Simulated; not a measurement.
Species: C$_{5}$H$_{10}$N, charge 0, multiplicity 2. It need not be the lowest isomer of its formula. SMILES: [NH]C1CCCC1
Structure (B3LYP-D3(BJ)/def2-TZVP minimum search):
```xyz
16

C     -1.5866     0.3758     0.1232
C     -1.2011    -1.0802    -0.2538
C      0.3261    -1.0737    -0.4482
C      0.8119     0.1047     0.4260
C     -0.2682     1.1707     0.1329
N      2.1524     0.5258     0.1706
H     -2.0513     0.4024     1.1096
H     -2.3046     0.8072    -0.5746
H     -1.4771    -1.7660     0.5482
H     -1.7137    -1.4242    -1.1523
H      0.5820    -0.8605    -1.4906
H      0.8026    -2.0152    -0.1775
H      0.7373    -0.1878     1.4796
H     -0.2563     1.9837     0.8578
H     -0.0703     1.6027    -0.8529
H      2.1918     0.7931    -0.8214
```
Charge 0, spin multiplicity 2.

Computed values are from the program. Cores are frozen in the correlated levels unless marked. Open shells are spin-unrestricted. No spin-orbit coupling. Non-relativistic. CBS marks a two-point X^-3 extrapolation of the correlation energy; Hartree-Fock from the larger set. [CCSD(T)-MP2]/basis is that difference in the basis named.

| Property | Value |
|---|---|
| atomisation energy De | 6372.2 kJ/mol at RI-MP2/CBS(cc-pVTZ,cc-pVQZ)+[CCSD(T)-MP2]/cc-pVTZ |
| total energy | -250.9148 Eh at RI-MP2/CBS(cc-pVTZ,cc-pVQZ)+[CCSD(T)-MP2]/cc-pVTZ |
| dipole moment | 2.25 D at CCSD(T)/aug-cc-pVDZ |
| T1 diagnostic | 0.012 at CCSD/cc-pVTZ |
